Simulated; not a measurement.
## Nudged elastic band run: F3H4Si2

Input file:

```yaml
crystal:
  periodic: [false, false, false]
  atoms:
    - { symbol: Si, position_ang: [-0.009148, -0.019075, -0.994471] }
    - { symbol: F, position_ang: [-0.003672, -0.020556, 0.588463] }
    - { symbol: F, position_ang: [1.494739, 0.031099, -1.485133] }
    - { symbol: F, position_ang: [-0.722182, 1.309247, -1.476233] }
    - { symbol: H, position_ang: [-0.6863, -1.189991, -1.512576] }
    - { symbol: Si, position_ang: [-0.004343, -0.002332, 5.045266] }
    - { symbol: H, position_ang: [-0.763764, -1.185555, 5.513373] }
    - { symbol: H, position_ang: [1.40522, -0.068384, 5.496391] }
    - { symbol: H, position_ang: [-0.647748, 1.251545, 5.501919] }
magnetization:
  spin_polarized: true
  initial_magnetization: 1
basis:
  gaussian: { orbitals: def2-SVP }
hamiltonian:
  xc: hf
neb:
  order_check: false
  images: 4
  f_tol: 0.05
  max_iterations: 60
  climbing: false
  final_atoms:
    - { symbol: Si, position_ang: [0.39426163, -0.13606541, -0.28265049] }
    - { symbol: F, position_ang: [-0.17762953, -1.12265178, 2.3987902] }
    - { symbol: F, position_ang: [0.80002018, 0.54969001, -1.67740888] }
    - { symbol: F, position_ang: [0.53521553, 1.03621742, 0.81584603] }
    - { symbol: H, position_ang: [-1.02104402, -0.53481286, -0.36977322] }
    - { symbol: Si, position_ang: [-0.12456773, -0.11912078, 3.67602315] }
    - { symbol: H, position_ang: [-0.49719227, -0.9176014, 4.85732419] }
    - { symbol: H, position_ang: [1.2494613, 0.38838472, 3.80691047] }
    - { symbol: H, position_ang: [-1.0957231, 0.96195809, 3.45193755] }
  initial_path:
    images:
      - { positions_ang: [[-0.009148, -0.019075, -0.994471], [-0.003672, -0.020556, 0.588463], [1.494739, 0.031099, -1.485133], [-0.722182, 1.309247, -1.476233], [-0.6863, -1.189991, -1.512576], [-0.004343, -0.002332, 5.045266], [-0.763764, -1.185555, 5.513373], [1.40522, -0.068384, 5.496391], [-0.647748, 1.251545, 5.501919]] }
      - { positions_ang: [[-0.00518119, -0.0107621, -0.59668777], [-0.00220083, -0.01232897, 1.08907226], [1.49699879, 0.01955363, -1.10263611], [-0.7324879, 1.305378, -1.09719085], [-0.68645871, -1.18969968, -1.10258392], [-0.00291695, -0.00209127, 4.51915367], [-0.75607773, -1.17545254, 4.99442752], [1.39262066, -0.06784732, 4.98499271], [-0.64149414, 1.23924826, 4.9884515]] }
      - { positions_ang: [[-0.00121439, -0.00244921, -0.19890453], [-0.00072965, -0.00410194, 1.58968152], [1.49925858, 0.00800825, -0.72013922], [-0.7427938, 1.30150899, -0.7181487], [-0.68661741, -1.18940837, -0.69259185], [-0.0014909, -0.00185053, 3.99304135], [-0.74839146, -1.16535009, 4.47548203], [1.38002131, -0.06731064, 4.47359442], [-0.63524028, 1.22695153, 4.47498399]] }
      - { positions_ang: [[0.07946754, -0.02584729, -0.05654043], [-0.03552116, -0.2245211, 1.95174696], [1.36031482, 0.11172645, -0.7585944], [-0.49131429, 1.24690308, -0.2597329], [-0.75356621, -1.05837274, -0.46403129], [-0.02553585, -0.02520829, 3.71919278], [-0.69507712, -1.11175937, 4.34427227], [1.34886957, 0.02404311, 4.13569831], [-0.7248353, 1.16903414, 4.0649877]] }
      - { positions_ang: [[0.23686459, -0.08095635, -0.16959546], [-0.10657535, -0.67358644, 2.17526858], [1.0801675, 0.33070823, -1.21800164], [0.02195062, 1.14156025, 0.27805657], [-0.88730512, -0.7965928, -0.41690226], [-0.07505179, -0.07216454, 3.69760796], [-0.59613469, -1.01468038, 4.60079823], [1.29916544, 0.20621391, 3.97130439], [-0.9102792, 1.06549612, 3.75846263]] }
      - { positions_ang: [[0.39426163, -0.13606541, -0.28265049], [-0.17762953, -1.12265178, 2.3987902], [0.80002018, 0.54969001, -1.67740888], [0.53521553, 1.03621742, 0.81584603], [-1.02104402, -0.53481286, -0.36977322], [-0.12456773, -0.11912078, 3.67602315], [-0.49719227, -0.9176014, 4.85732419], [1.2494613, 0.38838472, 3.80691047], [-1.0957231, 0.96195809, 3.45193755]] }
```

Run as:

```bash
$ dft run input.yaml --threads 2 --pin off --max-ram 3072MiB --backend cpu --events-out ev --progress --plain --runs-dir out
```

Output, in part (warnings, iteration lines, the closing report on the highest movable image, with atoms numbered from 0):

```
NEB end point (image 0): max|allowed force component| = 3.700e-3 eV/Å (the criterion of neb.relax_end_points is 1.000e-2)
NEB end point (image 5): max|allowed force component| = 7.591e-3 eV/Å (the criterion of neb.relax_end_points is 1.000e-2)
NEB iter   1: max|band force component| = 2.338e1 eV/Å  barrier→ = 5.3547 eV  barrier← = 4.9476 eV  Δτ_max = 0.2000 Å  (237 SCF iters)
NEB iter   2: max|band force component| = 8.958e0 eV/Å  barrier→ = 2.1276 eV  barrier← = 1.7206 eV  Δτ_max = 0.2000 Å  (155 SCF iters)
NEB iter   3: max|band force component| = 1.468e1 eV/Å  barrier→ = 1.8527 eV  barrier← = 1.4456 eV  Δτ_max = 0.1001 Å  (154 SCF iters)
NEB iter   4: max|band force component| = 2.640e0 eV/Å  barrier→ = 0.8480 eV  barrier← = 0.4409 eV  Δτ_max = 0.1984 Å  (149 SCF iters)
NEB iter   5: max|band force component| = 1.187e0 eV/Å  barrier→ = 0.6631 eV  barrier← = 0.2560 eV  Δτ_max = 0.1963 Å  (147 SCF iters)
NEB iter   6: max|band force component| = 4.405e-1 eV/Å  barrier→ = 0.5631 eV  barrier← = 0.1560 eV  Δτ_max = 0.1976 Å  (142 SCF iters)
NEB iter   7: max|band force component| = 4.122e-1 eV/Å  barrier→ = 0.5314 eV  barrier← = 0.1243 eV  Δτ_max = 0.1642 Å  (145 SCF iters)
NEB iter   8: max|band force component| = 2.061e-1 eV/Å  barrier→ = 0.5225 eV  barrier← = 0.1155 eV  Δτ_max = 0.2000 Å  (145 SCF iters)
NEB iter   9: max|band force component| = 2.497e-1 eV/Å  barrier→ = 0.5059 eV  barrier← = 0.0989 eV  Δτ_max = 0.1006 Å  (149 SCF iters)
NEB iter  10: max|band force component| = 2.336e-1 eV/Å  barrier→ = 0.4975 eV  barrier← = 0.0905 eV  Δτ_max = 0.0992 Å  (144 SCF iters)
NEB iter  11: max|band force component| = 1.597e-1 eV/Å  barrier→ = 0.4917 eV  barrier← = 0.0847 eV  Δτ_max = 0.1002 Å  (147 SCF iters)
NEB iter  12: max|band force component| = 1.246e-1 eV/Å  barrier→ = 0.4879 eV  barrier← = 0.0809 eV  Δτ_max = 0.0999 Å  (145 SCF iters)
NEB iter  13: max|band force component| = 1.074e-1 eV/Å  barrier→ = 0.4856 eV  barrier← = 0.0785 eV  Δτ_max = 0.0996 Å  (145 SCF iters)
NEB iter  14: max|band force component| = 1.177e-1 eV/Å  barrier→ = 0.4841 eV  barrier← = 0.0770 eV  Δτ_max = 0.0500 Å  (147 SCF iters)
NEB iter  15: max|band force component| = 1.035e-1 eV/Å  barrier→ = 0.4832 eV  barrier← = 0.0761 eV  Δτ_max = 0.0500 Å  (148 SCF iters)
NEB iter  16: max|band force component| = 9.255e-2 eV/Å  barrier→ = 0.4820 eV  barrier← = 0.0749 eV  Δτ_max = 0.0500 Å  (147 SCF iters)
NEB iter  17: max|band force component| = 6.955e-2 eV/Å  barrier→ = 0.4806 eV  barrier← = 0.0735 eV  Δτ_max = 0.0500 Å  (145 SCF iters)
NEB iter  18: max|band force component| = 1.425e-1 eV/Å  barrier→ = 0.4792 eV  barrier← = 0.0722 eV  Δτ_max = 0.0250 Å  (144 SCF iters)
NEB iter  19: max|band force component| = 1.214e-1 eV/Å  barrier→ = 0.4787 eV  barrier← = 0.0717 eV  Δτ_max = 0.0125 Å  (142 SCF iters)
NEB iter  20: max|band force component| = 5.772e-2 eV/Å  barrier→ = 0.4783 eV  barrier← = 0.0712 eV  Δτ_max = 0.0250 Å  (144 SCF iters)
NEB iter  21: max|band force component| = 4.869e-2 eV/Å  barrier→ = 0.4773 eV  barrier← = 0.0702 eV  Δτ_max = 0.0000 Å  (294 SCF iters)
Total energy: -23897.11630714 eV, -878.2028262404 hartree
Atom 0 at     0.479679     0.143498    -0.564934 Å, force     0.004919    -0.006479    -0.001462 eV/Å
Atom 1 at     0.275008     0.181141     2.462346 Å, force    -0.000452    -0.011331     0.011777 eV/Å
Atom 2 at     0.732348     0.059103    -2.150652 Å, force    -0.004334     0.004877     0.002329 eV/Å
Atom 3 at    -0.785900     1.112427    -0.382325 Å, force    -0.002548    -0.004050     0.017771 eV/Å
Atom 4 at     0.119161    -1.207887    -0.098542 Å, force     0.001538     0.003455    -0.001535 eV/Å
Atom 5 at    -0.111430    -0.004702     4.025898 Å, force     0.004556     0.003730    -0.010462 eV/Å
Atom 6 at    -1.192933    -1.000331     4.111107 Å, force    -0.004337     0.005840    -0.011299 eV/Å
Atom 7 at     1.093703    -0.478833     4.727707 Å, force     0.001162     0.004502     0.000820 eV/Å
Atom 8 at    -0.546834     1.301582     4.546394 Å, force    -0.000504    -0.000546    -0.007939 eV/Å
Dipole moment:     0.140655    -0.195887     0.789873 e Å
```

It converged. No image climbed, so the highest image needn't sit at the top of the path. A band with more images between the same ends climbed to 2.73 eV, so this one has probably stepped over the top.

Final band (atoms are numbered from 1 in the order of the input):

| image | path coordinate (Å) | energy (eV) | Si1–F2 (Å) | F2–Si6 (Å) |
| --- | --- | --- | --- | --- |
| 0 | 0.00 | 0.00 | 1.58 | 4.46 |
| 1 | 1.87 | 0.00 | 1.58 | 4.14 |
| 2 | 3.73 | 0.09 | 1.59 | 3.27 |
| 3 | 5.59 | 0.48 | 3.03 | 1.62 |
| 4 | 7.44 | 0.45 | 2.93 | 1.62 |
| 5 | 9.30 | 0.41 | 2.91 | 1.63 |

The run took 3.1 min on 2 threads of Intel(R) Xeon(R) Platinum 8259CL CPU @ 2.50GHz (Skylake/Cascade Lake), with other jobs on the host, peak memory 0.28 GiB.
